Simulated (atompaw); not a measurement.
U PAW (atompaw): all-electron and pseudo phase curves

```json
{
  "Element": "uranium (U)",
  "Generator": "atompaw 4.2.0.5",
  "Type": "PAW",
  "Functional": "PBEsol",
  "Relativity": "scalar-relativistic",
  "Frozen core": "[Xe] 4f14 5d10 6s2",
  "Valence charge": "12",
  "Reference configuration": "5f3 6p6 6d1 7s1 7p1",
  "Partial waves": "7s (bound): rc 3.00 bohr; 7s channel at 1.8 Ry: rc 3.00 bohr; 6p (bound): rc 3.00 bohr; 7p (bound): rc 3.00 bohr; 6d (bound): rc 3.00 bohr; 6d channel at 1.85 Ry: rc 3.00 bohr; 5f (bound): rc 3.00 bohr; 5f channel at 1.05 Ry: rc 3.00 bohr",
  "Local potential": "bessel scheme, radius 2.75 bohr",
  "Core correction": "smooth core density matched at 2.30 bohr",
  "Augmentation charge": "gaussian compensation charge, radius 2.75 bohr; PAW radius 3.00 bohr; waves and projectors: custom polynom vanderbiltortho"
}
```

The phase is arctan(r·u′/u) with u = r·R(r), unwrapped; energies in Ry, scanned from -4 to 5 Ry. A pole is an energy at which the radial function vanishes at the test radius. The pseudo phase is shifted by a multiple of π to meet the all-electron one at the reference energy, and phase errors are pseudo minus all-electron; the curves can meet again beyond the range given. Levels narrower than the energy grid can be missing from the lists of poles.

| channel | radius (bohr) | reference energy (Ry) | poles, all-electron | poles, pseudo | unbroken range about the reference energy with phases within 0.05 rad | phase error 1 Ry above the reference energy (rad) |
| --- | --- | --- | --- | --- | --- | --- |
| s | 3.01 | -0.38 | -3.56, 2.42 | 2.43 | above -3.2 | +0.006 |
| p | 3.01 | -0.13 | -1.57, 4.22 | -1.57, 4.12 | the whole range | -0.001 |
| d | 3.01 | -0.25 | 0.79 | 0.79 | the whole range | +0.000 |
| f | 3.01 | -0.35 | -0.23, 3.86 | -0.23 | below 1.5 | +0.003 |

Note: ghost state, extra bound levels that the all-electron valence spectrum of the same l lacks: s at -4.9 eV. A true bound ghost makes a file unfit for plane-wave use.

Phases in the f channel:

```csv
E (Ry),all-electron,pseudo
-4.00,1.411,1.420
-3.52,1.401,1.411
-3.04,1.389,1.399
-2.56,1.374,1.385
-2.08,1.354,1.365
-1.60,1.324,1.336
-1.12,1.273,1.286
-0.64,1.087,1.103
-0.16,-1.656,-1.651
0.32,-1.863,-1.857
0.80,-2.031,-2.030
1.28,-2.429,-2.424
1.76,-3.587,-3.481
2.24,-4.303,-4.200
2.72,-4.525,-4.436
3.20,-4.628,-4.541
3.68,-4.692,-4.600
4.16,-4.742,-4.638
4.64,-4.788,-4.665
```

The phases are scanned on a grid, which can step over a narrow ghost, so a range of agreement may be shorter than given.

The atompaw run behind this took 18 s (wall time) on one thread (processor not recorded).
